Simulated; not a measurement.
SiWC5O5F3, that is [W(SiF3)(CO)5]- with one electron fewer. The state is a doublet with charge 0. Geometry r2SCAN-D4/def2-SVP, that of the charge -1 singlet; atoms count from 1.

Cartesian coordinates in Å:
```
W 0.466 -0.323 -0.201
Si -1.534 1.055 0.645
F -1.370 1.753 2.126
F -2.971 0.275 0.825
F -1.998 2.347 -0.261
C 2.050 -1.404 -0.847
O 2.964 -2.025 -1.214
C -0.905 -1.787 -0.647
O -1.710 -2.585 -0.885
C 1.607 1.297 0.338
O 2.216 2.232 0.651
C 0.581 -1.029 1.724
O 0.610 -1.404 2.820
C 0.114 0.543 -2.030
O -0.120 1.054 -3.044
```

In the def2 sets W takes a core potential; there is no spin–orbit coupling.

Estimate the Mulliken populations from the PBE0/def2-SVP orbitals of the program.


| atom | charge (e) | spin (α − β) | d electrons |
| --- | --- | --- | --- |
| W1 | -0.60 | 0.85 | 5.53 |
| Si2 | 1.41 | -0.04 | – |
| F3 | -0.36 | 0.00 | – |
| F4 | -0.36 | 0.00 | – |
| F5 | -0.36 | 0.00 | – |
| C6 | -0.09 | -0.02 | – |
| O7 | -0.06 | 0.11 | – |
| C8 | 0.15 | -0.02 | – |
| O9 | -0.04 | 0.04 | – |
| C10 | 0.14 | -0.02 | – |
| O11 | -0.05 | 0.04 | – |
| C12 | 0.14 | -0.02 | – |
| O13 | -0.04 | 0.04 | – |
| C14 | 0.15 | -0.02 | – |
| O15 | -0.04 | 0.04 | – |
Mulliken values depend strongly on the basis.

Where does the spin sit?

Summed by element: W 0.85, Si -0.04, F 0.01, C -0.09, O 0.28, of 1 unpaired in all. Largest on single atoms: W1 0.85, O7 0.11, O13 0.04.

And the Mayer bond orders between heavy atoms (over 0.3)?

W1–Si2 0.71 (2.57 Å); W1–C6 0.66 (2.02 Å); W1–C8 0.83 (2.05 Å); W1–C10 0.84 (2.05 Å); W1–C12 0.84 (2.05 Å); W1–C14 0.83 (2.05 Å); Si2–F3 1.00 (1.65 Å); Si2–F4 0.99 (1.64 Å); Si2–F5 0.99 (1.64 Å); C6–O7 2.38 (1.16 Å); C8–O9 2.41 (1.16 Å); C10–O11 2.40 (1.16 Å); C12–O13 2.40 (1.16 Å); C14–O15 2.41 (1.16 Å).
